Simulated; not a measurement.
Results of a calculation; reference values are marked as such.
Fm VI, 95 electrons, occupied as [Rn] 5f9.

Level of theory: scalar-relativistic Kohn-Sham, SCAN, spin-polarised, spherical densities, finite nucleus; open shells are filled with parallel spins first (spin-orbit coupling, left out, can overturn this in heavy ions); meta-GGA in the generalised Kohn-Sham scheme; Fermi nuclear charge, rms radius 5.89 fm (estimated from 0.836 A^(1/3) + 0.57 fm) (a radial shooting solver on a logarithmic mesh with Libxc functionals).

Energy parts (eV):
| part | energy |
|---|---|
| total | -944031.29 |
| kinetic | 1153572.89 |
| electron-nucleus | -2423417.65 |
| Hartree | 340763.76 |
| exchange-correlation | -14950.29 |

Orbitals (lengths in bohr, moments of r in powers of bohr; <r^-3> diverges for s and p1/2; r(max) is where P^2 peaks):
orbital,occ.,eigenvalue (eV),r(max),<r^2>,<r^-3>,<1/r>
1s up,1,-142773.3,0.006917,0.0002050,-,143.7
1s down,1,-142773.3,0.006917,0.0002050,-,143.7
2s up,1,-27684.63,0.04222,0.003024,-,33.98
2s down,1,-27684.57,0.04222,0.003024,-,33.98
2p up,3,-22262.22,0.03707,0.002844,68380,26.92
2p down,3,-22262.17,0.03707,0.002844,68380,26.92
3s up,1,-7240.380,0.1202,0.01940,-,12.41
3s down,1,-7239.680,0.1202,0.01940,-,12.41
3p up,3,-5758.974,0.1252,0.02160,17160,10.46
3p down,3,-5758.152,0.1251,0.02160,17160,10.46
3d up,5,-4631.986,0.1030,0.01816,1748,9.589
3d down,5,-4631.229,0.1030,0.01816,1749,9.589
4s up,1,-1990.259,0.2669,0.08795,-,5.434
4s down,1,-1989.683,0.2669,0.08797,-,5.433
4p up,3,-1506.697,0.2891,0.1051,4718,4.673
4p down,3,-1506.196,0.2891,0.1051,4717,4.672
4d up,5,-1075.303,0.2917,0.1138,446.1,4.211
4d down,5,-1074.680,0.2917,0.1138,446.1,4.211
4f up,7,-640.6251,0.2498,0.1078,102.7,3.869
4f down,7,-639.6190,0.2499,0.1077,102.7,3.869
5s up,1,-511.4559,0.5434,0.3597,-,2.505
5s down,1,-508.3952,0.5428,0.3584,-,2.513
5p up,3,-356.9400,0.6089,0.4609,1211,2.138
5p down,3,-353.1427,0.6073,0.4604,1219,2.143
5d up,5,-208.2731,0.6761,0.6129,98.15,1.810
5d down,5,-204.2074,0.6742,0.6160,98.33,1.809
5f up,7,-71.1334,0.8055,1.145,13.52,1.323
5f down,2,-67.3172,0.8104,1.179,13.30,1.311
6s up,1,-122.5931,1.124,1.630,-,1.100
6s down,1,-121.5415,1.124,1.653,-,1.090
6p up,3,-83.8767,1.336,2.392,214.7,0.8798
6p down,3,-82.8475,1.346,2.408,214.9,0.8784

The highest occupied level is 5f down at -67.317 eV. The spin density at the nucleus is -40.2 e/bohr^3 (1s 0.2, 2s -7.1, 3s -31.7, 4s 32.1, 5s -117.0, 6s 83.4). Spin moment in Bohr magnetons: 5. Summed over all electrons, <r^2> = 41.51 bohr^2, which gives a Langevin (diamagnetic) susceptibility term of -32.9 x 10^-6 cm^3/mol. The density falls to 0.001 e/bohr^3 at r = 3.03 bohr.

Run time: the run behind this took 0.36 s (wall time) on one thread (processor not recorded).
